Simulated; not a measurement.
The cadmium ion Cd2+, 46 electrons, occupied as [Ar] 3d10 4s2 4p(1/2: 2, 3/2: 3) 4d10 5s1 (not the ground configuration).

All-electron calculation, Dirac Kohn-Sham, relativistic LDA (MacDonald-Vosko exchange, VWN5 correlation), spin-unpolarised, spherical densities, finite nucleus; Fermi nuclear charge, rms radius 4.6087 fm. Program: a radial shooting solver on a logarithmic mesh with Libxc functionals.

Energy parts (hartree):
| part | energy |
|---|---|
| total | -5580.15820 |
| kinetic | 5835.32865 |
| electron-nucleus | -13494.40374 |
| Hartree | 2220.04718 |
| exchange-correlation | -141.13030 |

Orbitals (lengths in bohr, moments of r in powers of bohr; <r^-3> diverges for s and p1/2):
| orbital | occ. | eigenvalue (hartree) | <1/r> | <r^-3> |
|---|---|---|---|---|
| 1s1/2 | 2 | -969.6848 | 50.45 | - |
| 2s1/2 | 2 | -144.9691 | 11.66 | - |
| 2p1/2 | 2 | -135.2383 | 11.65 | - |
| 2p3/2 | 4 | -128.2273 | 10.92 | 3729 |
| 3s1/2 | 2 | -27.82049 | 4.092 | - |
| 3p1/2 | 2 | -23.88617 | 4.004 | - |
| 3p3/2 | 4 | -22.63288 | 3.825 | 678.2 |
| 3d3/2 | 4 | -15.60697 | 3.668 | 105.3 |
| 3d5/2 | 6 | -15.35102 | 3.622 | 98.90 |
| 4s1/2 | 2 | -4.81659 | 1.594 | - |
| 4p1/2 | 2 | -3.53862 | 1.478 | - |
| 4p3/2 | 3 | -3.31836 | 1.419 | 119.1 |
| 4d3/2 | 4 | -1.33709 | 1.121 | 12.14 |
| 4d5/2 | 6 | -1.30834 | 1.105 | 11.27 |
| 5s1/2 | 1 | -0.87024 | 0.5450 | - |

The highest occupied level is 5s1/2 at -23.680 eV. The electron density at the nucleus is 1.577e+05 e/bohr^3. The density falls to 0.001 e/bohr^3 at r = 3.60 bohr. Summed over all electrons, <r^2> = 33.11 bohr^2, which gives a Langevin (diamagnetic) susceptibility term of -26.2 x 10^-6 cm^3/mol.

Time and hardware: the calculation behind this took 0.13 s of wall time on one thread (processor not recorded).
